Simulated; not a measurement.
ClFGeH3N, SMILES `[NH2][GeH]([F])[Cl]`. The species carries charge 0 and has multiplicity 1.

| atom | x (Å) | y (Å) | z (Å) |
| --- | --- | --- | --- |
| N1 | -0.6340 | -0.9146 | 0.4142 |
| Ge2 | 0.4440 | 0.3157 | -0.3444 |
| F3 | -0.4134 | 1.7612 | -0.7855 |
| Cl4 | 1.8388 | 0.9267 | 1.1439 |
| H5 | -0.9609 | -0.6819 | 1.3413 |
| H6 | -1.4057 | -1.2302 | -0.1564 |
| H7 | 1.1312 | -0.1769 | -1.6130 |

Problem. List the harmonic frequencies (cm⁻¹, unscaled) at PBE0-D4/def2-TZVP. (Estimate.)

Solution. The program gave: 136, 197, 216, 244, 442, 513, 679, 696, 729, 760, 912, 1574, 2223, 3568, 3667.

Problem. Is this a minimum?

Solution. Yes, all 15 modes are real.

Problem. Give the ideal-gas thermochemistry at 298.15 K and 1 bar (rigid rotor, harmonic oscillator; point group C1, symmetry number 1).

Solution. Zero-point energy 99.0 kJ/mol; H(298) − E = 117.4 kJ/mol; entropy 330.5 J/(mol·K), of which translation 170.8, rotation 111.5, vibration 48.2; G(298) − E = 18.9 kJ/mol.

Problem. And at 400, 500, 600, 800 and 1000 K?

Solution. 
| T (K) | H − E (kJ/mol) | S (J/mol/K) | G − E (kJ/mol) |
| --- | --- | --- | --- |
| 400 | 127.3 | 358.9 | -16.3 |
| 500 | 138.0 | 382.7 | -53.4 |
| 600 | 149.4 | 403.5 | -92.7 |
| 800 | 173.7 | 438.4 | -177.0 |
| 1000 | 199.4 | 467.1 | -267.6 |

Wall-clock times of runs on this molecule (7 atoms): PBE0-D4/def2-TZVP relaxation, 1.7 min; PBE0-D4/def2-TZVP vibrational analysis, 4.4 min. They ran on 2 threads (processor not recorded). The program was a development build.
